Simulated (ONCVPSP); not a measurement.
## Pseudopotential generation for silver (Ag): ONCV, PBE, scalar-relativistic.

* Element: silver
* Generator: ONCVPSP 4.0.1
* Type: optimised norm-conserving Vanderbilt (ONCV)
* Functional: PBE
* Relativity: scalar-relativistic
* Frozen core: [Ar] 3d10
* Valence charge: 19
* Reference configuration: 4s2 4p6 4d10 5s0.5 5p0.5
* Partial waves: 4s+5s: rc 1.35 bohr, ncon 4, nbas 8, qcut 10.2 1/bohr, 2 projectors; 4p+5p: rc 1.50 bohr, ncon 4, nbas 8, qcut 7.3 1/bohr, 2 projectors; 4d: rc 1.65 bohr, ncon 4, nbas 9, qcut 8.6 1/bohr, 2 projectors, debl 2 Ha
* Local potential: polynomial inside 0.95 bohr (lpopt 5, dvloc0 0 Ha)
* Core correction: none

All-electron outer shells of the reference configuration (PBE, scalar-relativistic, ld1.x):

```json
{"shell": "3p", "level (eV)": "-558.54", "outermost node (bohr)": "0.15", "outermost maximum (bohr)": "0.32"}
{"shell": "3d", "level (eV)": "-359.52", "outermost node (bohr)": "–", "outermost maximum (bohr)": "0.27"}
{"shell": "4s", "level (eV)": "-96.14", "outermost node (bohr)": "0.44", "outermost maximum (bohr)": "0.82"}
{"shell": "4p", "level (eV)": "-59.66", "outermost node (bohr)": "0.44", "outermost maximum (bohr)": "0.88"}
{"shell": "4d", "level (eV)": "-8.51", "outermost node (bohr)": "0.43", "outermost maximum (bohr)": "1.04"}
{"shell": "5s", "level (eV)": "-5.15", "outermost node (bohr)": "1.11", "outermost maximum (bohr)": "2.46"}
{"shell": "5p", "level (eV)": "-1.27", "outermost node (bohr)": "1.25", "outermost maximum (bohr)": "3.67"}
```

Problem. Does the generator finish with these settings?

Solution. Yes, a potential is produced and its reference levels are reproduced.

Problem. Estimate the cutoffs (Ha) at which the residual kinetic energy of the hardest occupied pseudo-wave falls to 1 and 0.1 mHa per electron.

Solution. 36 Ha and 41 Ha.

Problem. Does the potential have ghost states?

Solution. No bound ghost flagged; GHOST(+) flagged for s at 233.3 eV.

Problem. Which valence shell sets the plane-wave cutoff?

Solution. 4s: 36 Ha for 1 mHa per electron, against 31 Ha for 5s.

Its largest configuration-test error is -0.9 meV (4s2 4p6 4d10 5s0 5p0). 1 of 4 tests not solved or not reliable.

Timing: the ONCVPSP run behind this took 3.5 s (wall time) on one thread (processor not recorded).
